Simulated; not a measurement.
Results of a calculation; reference values are marked as such.
At76+, configuration [He] 2s2 2p5. Level of theory: scalar-relativistic Kohn-Sham, PBE, spin-polarised, spherical densities, finite nucleus; open shells are filled with parallel spins first (spin-orbit coupling, left out, can overturn this in heavy ions); Fermi nuclear charge, rms radius 5.5391 fm (a radial shooting solver on a logarithmic mesh with Libxc functionals).

Radial electron density D(r) = 4 pi r^2 rho(r):

| r (bohr) | D(r) (e/bohr) | spin D(r) |
|---|---|---|
| 0.0005925 | 6.716 | -0.000173 |
| 0.0006575 | 7.828 | -0.000162 |
| 0.0007354 | 9.218 | -0.000128 |
| 0.000816 | 10.71 | -0.0000661 |
| 0.0009054 | 12.43 | 0.0000399 |
| 0.001013 | 14.55 | 0.000228 |
| 0.001124 | 16.82 | 0.000503 |
| 0.001247 | 19.39 | 0.000918 |
| 0.001384 | 22.30 | 0.00154 |
| 0.001547 | 25.86 | 0.00253 |
| 0.001717 | 29.57 | 0.00388 |
| 0.001905 | 33.70 | 0.00582 |
| 0.002131 | 38.65 | 0.00886 |
| 0.002365 | 43.71 | 0.0129 |
| 0.002624 | 49.22 | 0.0187 |
| 0.002935 | 55.61 | 0.0275 |
| 0.003256 | 61.94 | 0.0391 |
| 0.003613 | 68.57 | 0.0552 |
| 0.004009 | 75.41 | 0.0777 |
| 0.004485 | 82.84 | 0.112 |
| 0.004976 | 89.63 | 0.155 |
| 0.005521 | 96.10 | 0.215 |
| 0.006176 | 102.4 | 0.304 |
| 0.006853 | 107.5 | 0.417 |
| 0.007604 | 111.4 | 0.568 |
| 0.008505 | 114.2 | 0.787 |
| 0.009437 | 115.2 | 1.06 |
| 0.01047 | 114.6 | 1.41 |
| 0.01162 | 112.4 | 1.86 |
| 0.013 | 108.5 | 2.49 |
| 0.01442 | 103.8 | 3.22 |
| 0.016 | 98.55 | 4.12 |
| 0.0179 | 93.16 | 5.28 |
| 0.01986 | 89.18 | 6.55 |
| 0.02204 | 86.94 | 7.99 |
| 0.02465 | 87.09 | 9.69 |
| 0.02735 | 89.85 | 11.3 |
| 0.03035 | 94.90 | 12.9 |
| 0.03367 | 101.5 | 14.4 |
| 0.03766 | 108.8 | 15.7 |
| 0.04179 | 114.3 | 16.3 |
| 0.04637 | 116.7 | 16.4 |
| 0.05186 | 114.5 | 15.8 |
| 0.05755 | 107.4 | 14.6 |
| 0.06386 | 95.51 | 12.8 |
| 0.07142 | 78.86 | 10.4 |
| 0.07925 | 61.66 | 8.08 |
| 0.08794 | 44.85 | 5.86 |
| 0.09758 | 30.13 | 3.93 |
| 0.1091 | 17.78 | 2.33 |
| 0.1211 | 9.855 | 1.30 |
| 0.1344 | 4.904 | 0.653 |
| 0.1503 | 2.024 | 0.273 |
| 0.1668 | 0.7756 | 0.106 |
| 0.1851 | 0.2567 | 0.0358 |
| 0.207 | 0.06507 | 0.00926 |
| 0.2297 | 0.01509 | 0.00219 |
| 0.2548 | 0.002866 | 0.000425 |
| 0.2828 | 0.0004364 | 0.0000662 |

D(r) has 2 maxima, at r = 0.00959, 0.0467 bohr, and minima at 0.0231 bohr, inside which lie 2.06 electrons.

The run behind this took 0.12 s of wall time on one thread (processor not recorded).
